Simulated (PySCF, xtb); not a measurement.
B(H)2(Cl)(HNMe2) (C2H9BClN), SMILES BCl.CNC (of its parts, which are bonded in the computed structure), neutral, multiplicity 1.

Harmonic wavenumbers (cm⁻¹) from GFN2-xTB (xtb) at its own minimum, in rising order: 114, 199, 226, 258, 330, 396, 446, 605, 639, 839, 939, 961, 1011, 1025, 1057, 1086, 1176, 1211, 1226, 1239, 1344, 1402, 1413, 1455, 1467, 1470, 1485, 2500, 2504, 2992, 2994, 3033, 3036, 3051, 3052, 3320.

Question: What does B3LYP-D3(BJ)/def2-SVP in PySCF give at its own minimum? (The exact figures need the calculation; the answer reports its results.)

Answer: 122, 209, 235, 265, 349, 403, 483, 643, 679, 840, 922, 943, 1038, 1061, 1062, 1175, 1186, 1196, 1255, 1300, 1415, 1425, 1449, 1468, 1474, 1474, 1494, 2473, 2539, 3050, 3055, 3153, 3154, 3179, 3179, 3479. Paired by order, the mean absolute difference is 41 cm⁻¹ and the zero-point energies are 73.6 and 75.5 kcal/mol.
